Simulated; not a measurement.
Values are calculated unless marked as measured or tabulated.
Ac LVII, configuration [Ar] 3d10 4p3 5s2 (not the ground configuration). Code: a radial shooting solver on a logarithmic mesh with Libxc functionals. Model: Dirac Kohn-Sham, PW91, spin-unpolarised, spherical densities, point nucleus; open shells fill j = l - 1/2 first.

Spin-orbit splittings of the eigenvalues, e(l+1/2) - e(l-1/2), with zeta = 2 splitting/(2l+1) and mean radii in bohr:

shell  occ.  splitting (eV)  zeta (eV)  <r> j=l-1/2  <r> j=l+1/2
2p        6            3265       2176      0.04823      0.05800
3p        6           776.9      517.9       0.1428       0.1592
3d       10           162.9      65.15       0.1372       0.1421
4p        3           268.7      179.1       0.2958       0.3192
4d        0           57.01      22.81       0.3043       0.3106

Timing: the calculation behind this took 0.09 s of wall time on one thread (processor not recorded).
